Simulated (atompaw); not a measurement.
**americium: PAW (atompaw) pseudisation with PBEsol, scalar-relativistic reference atom.**

atompaw 4.2.0.5 input, output lines left out:

```
Am 95
GGA-PBESOL scalarrelativistic loggrid 2001 logderivrange -6 5 276
7 7 6 5 0 0
7 0 1
7 1 0
6 2 0
5 3 7
0 0 0
c
c
c
c
c
v
v
c
c
c
c
v
v
c
c
c
v
c
v
3
3.00 2.90 2.85 2.85
n
n
y
-0.05
n
y
3.8
n
custom polynom2 7 10 vanderbiltortho besselshape
bessel
2.10
3.00
2.50
3.00
3.00
3.00
3.00
1.25
```

* Cutoffs needed: 35 Ry and 80 Ry (the cutoffs (Ry, on a coarse ladder) from which the occupation-weighted sum of valence levels, in a spherical-Bessel basis at the reference potential, stays within 10 and 1 mRy of its value at 400 Ry)
* Ghost test: no extra level below or beside the all-electron valence levels (s, p, d, f tested) (spherical-Bessel basis up to 400 Ry, 20 bohr box)
* Lowest eigenvalue of the overlap operator: 0.38 (s channel)
* Overlap eigenvalues printed by atompaw (projector basis): 0.14, 0.247, 0.331, 1.48, 20.4, 1.98e+03, 1.51e+04, 3.45e+05
* Share of each valence orbital outside the PAW sphere: 6s 0 %, 7s 71 %, 6p 3 %, 7p 92 %, 6d 44 %, 5f 3 %

Cost: the atompaw run behind this took 11 s of wall time on one thread (processor not recorded).
